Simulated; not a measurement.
Results of a calculation; reference values are marked as such.
No2+, 100 electrons, occupied as [Rn] 5f13.5 7s0.5 (fractional occupations, a model configuration). Level of theory: Dirac Kohn-Sham, PBEsol, spin-unpolarised, spherical densities, point nucleus; open shells fill j = l - 1/2 first (a radial shooting solver on a logarithmic mesh with Libxc functionals).

Unscreened Slater integrals over Kohn-Sham orbitals (hartree). Large and small components are both included.

\begin{tabular}{lr}
integral & value \\ \hline
F0(7s1/2,7s1/2) & 0.29225 \\
F0(7s1/2,5f7/2) & 0.36882 \\
G3(7s1/2,5f7/2) & 0.021649 \\
F0(7s1/2,5f5/2) & 0.36995 \\
G3(7s1/2,5f5/2) & 0.020156 \\
F0(7s1/2,6p3/2) & 0.35195 \\
G1(7s1/2,6p3/2) & 0.051918 \\
F0(5f7/2,5f7/2) & 0.87079 \\
F2(5f7/2,5f7/2) & 0.42734 \\
F4(5f7/2,5f7/2) & 0.27804 \\
F6(5f7/2,5f7/2) & 0.20389 \\
F0(5f7/2,5f5/2) & 0.88556 \\
F2(5f7/2,5f5/2) & 0.43520 \\
F4(5f7/2,5f5/2) & 0.28343 \\
G2(5f7/2,5f5/2) & 0.43436 \\
G4(5f7/2,5f5/2) & 0.28299 \\
G6(5f7/2,5f5/2) & 0.20766 \\
F0(5f7/2,6p3/2) & 0.64571 \\
F2(5f7/2,6p3/2) & 0.26758 \\
G2(5f7/2,6p3/2) & 0.16274 \\
G4(5f7/2,6p3/2) & 0.12086 \\
F0(5f5/2,5f5/2) & 0.90102 \\
F2(5f5/2,5f5/2) & 0.44389 \\
F4(5f5/2,5f5/2) & 0.28950 \\
F0(5f5/2,6p3/2) & 0.65116 \\
F2(5f5/2,6p3/2) & 0.26404 \\
G2(5f5/2,6p3/2) & 0.15361 \\
G4(5f5/2,6p3/2) & 0.11516 \\
F0(6p3/2,6p3/2) & 0.55885 \\
F2(6p3/2,6p3/2) & 0.30477 \\
\end{tabular}

Cost: the calculation behind this took 0.22 s of wall time on one thread of Arm Neoverse V2. The host was shared, so the time is rough.
